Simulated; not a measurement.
Total energies of Ga(PH3)Cl3 (GaPH3Cl3) from the program at PBE-D4/def2-TZVP, gas phase (1 Eh = 27.2114 eV = 2625.5 kJ/mol). The reference geometry is relaxed at r2SCAN-D4/def2-SVP.

```csv
state,geometry,energy (Eh)
charge 0 singlet,reference,-3647.82753
charge 1 doublet,reference,-3647.46253
charge 1 doublet,relaxed at r2SCAN-D4/def2-SVP,-3647.46615
free Ga atom (doublet),–,-1924.51515
free P atom (quartet),–,-341.10299
free H atom (doublet),–,-0.49962
free Cl atom (doublet),–,-459.95840
```

Problem. Work out the vertical ionisation energy to the doublet.

Solution. E(charge 1 doublet) − E(charge 0 singlet) = -3647.46253 − (-3647.82753) = 0.36500 Eh = 9.93 eV. For comparison, −ε of the highest occupied level is 7.25 eV at this level, 2.68 eV less.

Problem. How much does the charge 1 doublet relax, and what is the adiabatic ionisation energy?

Solution. Relaxation: -3647.46253 − (-3647.46615) = 0.00362 Eh = 0.10 eV. Adiabatic ionisation energy: 0.36138 Eh = 9.83 eV, without zero-point energy. 

Problem. What is the binding energy per atom against free atoms?

Solution. Atoms: 1 × (-1924.51515) + 1 × (-341.10299) + 3 × (-0.49962) + 3 × (-459.95840) = -3646.99220 Eh. Binding: -3646.99220 − (-3647.82753) = 0.83533 Eh = 22.73 eV, or 2.84 eV for each of 8 atoms (no zero-point energy, no counterpoise term).

At PBE-D4/def2-TZVP the gap within one spin of the charge 1 doublet nearly closes, so an electron or hole may be smeared out by delocalisation error.

Run times: 3 timed runs behind this (PBE-D4/def2-TZVP single point; inputs of 8 atoms) needed 3.2 to 8 s of wall time each, on 2 threads of AMD EPYC 7R13. Launch command: `dft run in.yaml --threads 2 --pin off --events-out ev --progress --plain --max-ram 32768MiB --backend cpu`. The hosts were shared with other jobs. The program was a development build.
